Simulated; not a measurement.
Here is a job for the program.
Input:
```yaml
crystal:
  periodic: [false, false, false]
  atoms:
    - {symbol: O, position_ang: [-1.03999170, -0.46775065, -0.00405004]}
    - {symbol: C, position_ang: [-0.07158051, 0.29026371, 0.00151333]}
    - {symbol: O, position_ang: [1.13823216, 0.06937908, 0.00197307]}
    - {symbol: H, position_ang: [-0.35644062, 1.44539027, 0.00753576]}
basis:
  gaussian:
    orbitals: cc-pVDZ
hamiltonian:
  xc: cam_b3lyp
total_charge: -1
accuracy: high
```

What does this run give for the total energy, number of basis functions?


```
Property                         Result
-------------------------  ------------
total energy               -189.1198 Eh
number of basis functions            47
```

This is the formate anion, which holds its extra electron firmly. cc-pVDZ has no diffuse functions, though, so the total energy would fall noticeably in a basis that has them.
